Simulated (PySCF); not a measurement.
Two species compared at the same levels of theory.

First species: C3H9NO3Si.
Bonds: C1–C2 (double), C2–C3, C3–O4, O4–Si5, Si5–N6, Si5–O7, Si5–O8. Hydrogens: H9, H10 on C1; H11 on C2; H12, H13 on C3; H14, H15 on N6; H16 on O7; H17 on O8.

Second species: C4H10SSi.
SMILES with atom numbers: `[CH3:1][CH2:2][S:3][C@H:4]1[CH2:5][SiH2:6]1` (hydrogens: H7, H8, H9 on C1; H10, H11 on C2; H12 on C4; H13, H14 on C5; H15, H16 on Si6)

Levels: B3LYP/def2-SVPD for HOMO energy, LUMO energy, HOMO–LUMO gap and static isotropic polarisability; TDDFT B3LYP/def2-SVPD for lowest singlet excitation; TDA B3LYP/def2-SVPD for lowest triplet excitation (Tamm–Dancoff). Geometries: GFN2-xTB. Each structure is a single optimised conformer of the isolated species, non-relativistic unless stated; the electronic structure was computed with PySCF and density fitting.

The conformers computed, where there is a choice (atom-mapped SMILES and torsion angles):
- `[CH3:1][CH2:2][S:3][C@H:4]1[CH2:5][SiH2:6]1`: C1–C2–S3–C4 -81°, C2–S3–C4–C5 -77°

The conformers of `C=CCO[Si](N)(O)O` aren't listed.

Problem. Which of the two has the higher HOMO–LUMO gap, and by how much?

Solution. The first: 6.90 eV against 5.38 eV, a difference of 1.52 eV.

Problem. Which of the two has the higher static isotropic polarisability, and by how much?

Solution. The second: 98.3 au against 78.9 au, a difference of 19.4 au.

Problem. Which of the two has the higher S1 energy, and by how much?

Solution. The first: 6.14 eV against 4.48 eV, a difference of 1.66 eV.

Problem. Which has the higher HOMO energy?

Solution. The second: -5.80 eV against -7.18 eV, a difference of 1.38 eV.

Problem. Which of the two has the higher T1 energy, and by how much?

Solution. The first: 4.58 eV against 4.20 eV, a difference of 0.38 eV.

Problem. Which of the two has the higher LUMO energy, and by how much?

Solution. The first: -0.28 eV against -0.42 eV, a difference of 0.14 eV.

On the first: S1 lies 0.76 eV below the HOMO–LUMO gap; its leading configuration is HOMO→LUMO, weight 0.68. No computed singlet falls in the visible range (750 to 380 nm, 1.65 to 3.26 eV); S1 lies 2.88 eV above its blue end.

On the second: The principal polarisabilities are 81.1, 101.6 and 112.2 au; their mean is the isotropic value. The vertical singlet–triplet gap S1 − T1 is 0.28 eV (TDDFT singlet less Tamm–Dancoff triplet; S1: HOMO→LUMO, weight 0.97; T1: HOMO→LUMO, weight 0.87).

Timing: of two timed runs behind this (TDDFT B3LYP/def2-SVPD; inputs of 16 to 17 atoms), the shorter needed 63 s of wall time and the longer 66 s, on one thread of Arm Neoverse N1 or Arm Neoverse V2. The hosts were shared with other jobs.
